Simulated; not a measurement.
C2H3FSSi can be A, `F[SiH]1CC1=S`, or B, `FC1[SiH2]C1=S`.

Isolated molecules relaxed with PBE0-D4/def2-TZVP; ΔE leaves out vibrations. CCSD(T)/CBS adds triple-zeta CCSD(T) − MP2 to the extrapolated MP2 energy (def2 sets, frozen cores). Functionals use def2-TZVPP. B3LYP here is the variant with VWN-RPA as its local correlation; programs differ in this.

A:

```xyz
8

F     1.600    1.652   -0.368
Si    0.148    1.007   -0.281
C     0.070   -0.838   -0.387
C    -0.324   -0.263    0.950
S    -1.184   -0.773    2.197
H    -0.838    1.945   -0.851
H     1.112   -1.184   -0.368
H    -0.584   -1.546   -0.892
```

B:

```xyz
8

F     0.847   -1.889    0.414
C     0.075   -0.915   -0.111
Si    0.283    0.961   -0.481
C    -0.745   -0.041    0.702
S    -1.254   -0.016    2.225
H    -0.430   -1.248   -1.027
H     1.290    1.835    0.155
H    -0.065    1.313   -1.876
```

Problem. Which isomer does CCSD(T)/CBS put lower? Give the gap. (Estimate.)

Solution. The calculation gave: A, by 55.4 kcal/mol.

Problem. Give E(B) − E(A) in kcal/mol with B3LYP-D4, MP2/def2-TZVPP, B2PLYP, LDA (SPW92), PBE-D4, PBE0-D4, CCSD/def2-TZVPP. (An estimate is asked.)

Solution. Computed: B3LYP-D4 51.8, MP2/def2-TZVPP 56.6, B2PLYP 53.9, LDA (SPW92) 47.3, PBE-D4 47.8, PBE0-D4 50.8, CCSD/def2-TZVPP 55.5. None reverses the order clearly.

Problem. Does the order hold for the free energy at 298.15 K (harmonic terms from PBE0-D4)? (Estimate.)

Solution. Computed: Yes: G(B) − G(A) = +54.4 kcal/mol.

Largest T1 diagnostic: 0.017.

From PBE to PBE0 (25 % exact exchange), in def2-TZVPP and without D4, E(B) − E(A) moves by +2.9 kcal/mol. Leaving LDA and LC-ωPBE aside and taking each functional with its dispersion term where it has one, the values, not all of them listed here, spread over 7.4 kcal/mol, from revPBE-D4 to BHLYP-D4.

Wall times of runs on species here (8 atoms): revPBE-D4/def2-TZVPP single point (2 runs), 2.5 to 8.5 s each; LC-wPBE/def2-TZVPP single point (2 runs), 2.9 to 12 s each; PBE0-D4/def2-TZVPP single point (2 runs), 3.2 to 13 s each; B3LYP-D4/def2-TZVPP single point (2 runs), 4.9 to 18 s each; PBE0-D4/def2-TZVP relaxation (2 runs), 40 s to 5.1 min each; PBE0-D4/def2-TZVP vibrational analysis (2 runs), 2.2 to 8.4 min each. They ran on 2 threads of AMD EPYC or Intel Xeon Platinum 8488C. The hosts were shared, and the program was a development build.
